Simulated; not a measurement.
Correlation energies from several functionals, in hartree. Species: Zn7+ [Ar] 3d5; B4+ 1s1; P3+ [Ne] 3s2; No [Rn] 5f14 7s2. Calculated with a radial shooting solver on a logarithmic mesh with Libxc functionals: non-relativistic Kohn-Sham, r2SCAN, spin-polarised, spherical densities, point nucleus; meta-GGA in the generalised Kohn-Sham scheme. Every spin shell is full or empty, so the densities are truly spherical. Functionals are evaluated on that one density, not self-consistently.

functional	Zn7+	B4+	P3+	No
PW92	-2.1721	-0.040591	-1.0004	-10.973
VWN5	-2.1828	-0.040521	-1.0052	-11.016
Chachiyo	-2.1324	-0.040165	-0.98325	-10.863
PBE	-1.0824	-0.0062258	-0.44215	-6.6177
PBEsol	-1.2458	-0.0087340	-0.52474	-7.3637
LYP	-1.1011	0	-0.50984	-5.6498
P86	-1.2415	0.0040604	-0.50829	-7.4076
PW91	-1.1917	-0.0083474	-0.49205	-7.0750
AM05	-1.9995	-0.035437	-0.90146	-10.394
TPSS	-1.0873	0	-0.44687	-6.6150
SCAN	-1.0667	0	-0.44669	-6.6863
Tao-Mo	-1.0261	0	-0.40254	-6.4984

Cost: 4 timed runs behind this took 0.05 to 0.35 s of wall time each, on one thread (processor not recorded).
